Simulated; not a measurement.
Reaction (redistribution): `B[SiH](B)O` + `C[Si](C)(F)F` → `B[Si](C)(C)F` + `B[SiH](O)F`

Calculated with an electronic-structure code (gas phase, PBE0-D4/def2-TZVP geometries, no zero-point term in ΔE). CBS: MP2 limit from def2 TZ/QZ plus the TZ coupled-cluster correction, frozen cores. DFT in def2-TZVPP. B3LYP here is the variant with VWN-RPA as its local correlation; programs differ in this. Each species was taken in one conformer, which may not be the lowest.

`B[SiH](B)O`:

```xyz
10

B    -0.445    1.637    0.065
Si   -0.179   -0.297   -0.387
B     0.529   -1.242    1.224
O     0.748   -0.621   -1.725
H    -1.111    1.918    1.019
H     0.015    2.540   -0.573
H    -1.586   -0.798   -0.580
H    -0.114   -1.206    2.232
H     1.572   -1.824    1.238
H     0.572   -0.107   -2.513
```

`C[Si](C)(F)F`:

Z-matrix (Å, degrees):
```
C
Si 1 1.845
H 1 1.092 2 110.5
H 1 1.093 2 110.9 3 -119.9
H 1 1.093 2 110.9 3 119.9
C 2 1.845 1 115.8 3 180.0
F 2 1.596 1 108.7 3 -57.4
F 2 1.596 1 108.7 3 57.4
H 6 1.092 2 110.5 1 -180.0
H 6 1.093 2 110.9 1 -60.1
H 6 1.093 2 110.9 1 60.1
```

`B[Si](C)(C)F`:

Z-matrix (Å, degrees):
```
Si
C 1 1.869
C 1 1.869 2 110.8
B 1 2.010 2 110.7 3 123.2
F 1 1.616 2 106.8 3 -116.0
H 2 1.093 1 110.7 3 -62.1
H 2 1.092 1 111.7 3 177.4
H 2 1.094 1 110.1 3 57.5
H 3 1.093 1 110.7 2 62.1
H 3 1.092 1 111.7 2 -177.4
H 3 1.093 1 110.1 2 -57.5
H 4 1.199 1 119.4 2 -61.5
H 4 1.196 1 123.9 2 118.5
```

`B[SiH](O)F`:

Z-matrix (Å, degrees):
```
Si
O 1 1.640
F 1 1.606 2 110.8
B 1 2.016 2 111.2 3 -116.8
H 1 1.479 2 104.5 3 114.8
H 2 0.959 1 117.9 3 70.5
H 4 1.195 1 123.6 2 -130.0
H 4 1.198 1 119.4 2 49.6
```

| level | ΔE (kJ/mol) | difference from CCSD(T)/CBS |
| --- | --- | --- |
| PBE-D4 | 31.5 | 7.2 |
| PBE0-D4 | 29.5 | 5.2 |
| B3LYP-D4 | 25.9 | 1.6 |
| ωB97X-V | 23.2 | -1.1 |
| ωB97M-V | 26.1 | 1.8 |
| PBE | 31.7 | 7.4 |
| B3LYP | 26.0 | 1.7 |
| MP2/def2-TZVPP | 22.3 | -2.0 |
| SCS-MP2/def2-TZVPP | 19.8 | -4.5 |
| CCSD/def2-TZVPP | 23.9 | -0.4 |
| CCSD(T)/def2-TZVPP | 24.7 | 0.4 |
| HF/def2-QZVPP | 19.1 | -5.2 |
| MP2/def2-QZVPP | 22.1 | -2.2 |
| HF/CBS(def2) | 19.1 | -5.2 |
| MP2/CBS(def2) | 21.9 | -2.4 |
| CCSD/CBS(def2) | 23.4 | -0.9 |
| CCSD(T)/CBS | 24.3 | 0 |

Largest T1 diagnostic among the species: 0.014.

In def2-TZVPP, CCSD(T) changes the Hartree–Fock value by +5.5 kJ/mol (the triples alone add +0.8 kJ/mol) and MP2 changes it by +3.1 kJ/mol.

CCSD(T)/CBS has its own doubt, a few kJ/mol and more with outer-core shells, so smaller differences from it don't rank the levels.

Wall times of runs on species here (8 to 13 atoms): PBE-D4/def2-TZVPP single point (4 runs), 2.2 to 6.5 s each; B3LYP-D4/def2-TZVPP single point (4 runs), 3.9 to 9.5 s each; wB97M-V/def2-TZVPP single point (4 runs), 10 to 19 s each; B97M-V/def2-TZVPP single point (3 runs), 8 to 17 s each; PBE0-D4/def2-TZVP relaxation (4 runs), 18 to 77 s each; PBE0-D4/def2-TZVP vibrational analysis (3 runs), 92 s to 3.1 min each. They ran on 2 to 4 threads of various Arm Neoverse and Intel Xeon processors. The hosts were shared, and the program was a development build.
